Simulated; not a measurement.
One change: `[OH][AlH][CH2]N[SiH3]` becomes `CO[CH2][AlH][OH]`.

PBE0-D4/def2-TZVP geometries, multiplicity 1. Each molecule was computed in one conformer, which needn't be the lowest.

| property | `[OH][AlH][CH2]N[SiH3]` |
| --- | --- |
| HOMO–LUMO gap (PBE/def2-TZVPP) / eV | 4.19 |
| HOMO energy (PBE/def2-TZVPP) / eV | -5.66 |
| LUMO energy (ωB97M-V/def2-TZVPP) / eV | 1.08 |
| HOMO–LUMO gap (B3LYP/def2-TZVPP) / eV | 5.95 |
| HOMO–LUMO gap (ωB97M-V/def2-TZVPP) / eV | 10.36 |
| HOMO–LUMO gap (PBE0/def2-TZVPP) / eV | 6.34 |

**Question.** Give the same properties after the change, and the shifts. (An estimate is asked.)

**Answer.** The program gave:
```tsv
property	`CO[CH2][AlH][OH]`	shift
HOMO–LUMO gap (PBE/def2-TZVPP) / eV	3.94	-0.25
HOMO energy (PBE/def2-TZVPP) / eV	-5.36	0.30
LUMO energy (ωB97M-V/def2-TZVPP) / eV	0.93	-0.15
HOMO–LUMO gap (B3LYP/def2-TZVPP) / eV	5.68	-0.27
HOMO–LUMO gap (ωB97M-V/def2-TZVPP) / eV	9.98	-0.38
HOMO–LUMO gap (PBE0/def2-TZVPP) / eV	6.11	-0.23
```

B3LYP here is the variant with VWN-RPA as its local correlation; programs differ in this.

Positive LUMOs are unbound, so they and the gaps depend on the basis.

Wall-clock times of runs on species here (12 to 13 atoms): PBE0-D4/def2-TZVPP single point (2 runs), 2.1 to 4.6 s each; PBE0-D4/def2-TZVP vibrational analysis, 2 min. They ran on 4 threads of Arm Neoverse V1 or Intel Xeon Platinum 8581C. The hosts were shared, and the program was a development build.
